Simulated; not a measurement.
Isolated molecules relaxed with PBE0-D4/def2-TZVP; ΔE leaves out vibrations. CCSD(T)/CBS adds triple-zeta CCSD(T) − MP2 to the extrapolated MP2 energy (def2 sets, frozen cores). One conformer a species, not always the lowest.

Consider the formal exchange of groups at the Si–C bond: `C[Si@H](O)[Si@H](O)F` + `C=COC=O` → `C=C[Si@@H](O)[Si@@H](O)F` + `COC=O`.

```tsv
level	ΔE (kJ/mol)
MP2/def2-TZVPP	7.2
CCSD/CBS(def2)	5.1
```

Q: What does CCSD(T)/CBS give? (Best estimate.)

A: the program gave: +6.1 kJ/mol. The listed levels differ from it by 1.1, -1.0 kJ/mol.

Largest T1 diagnostic among the species: 0.015.

In def2-TZVPP, CCSD(T) changes the Hartree–Fock value by +7.3 kJ/mol (the triples alone add +1.0 kJ/mol) and MP2 changes it by +8.7 kJ/mol.

CCSD(T)/CBS has its own doubt, a few kJ/mol and more with outer-core shells, so smaller differences from it don't rank the levels.

Wall-clock times of runs on species here: PBE0-D4/def2-TZVP vibrational analysis (3 runs), 68 s to 2.7 min each. They ran on 2 threads of Arm Neoverse V1 (where recorded), plus one NVIDIA H100 GPU for one of the runs. Some shared hosts and GPUs; development build.
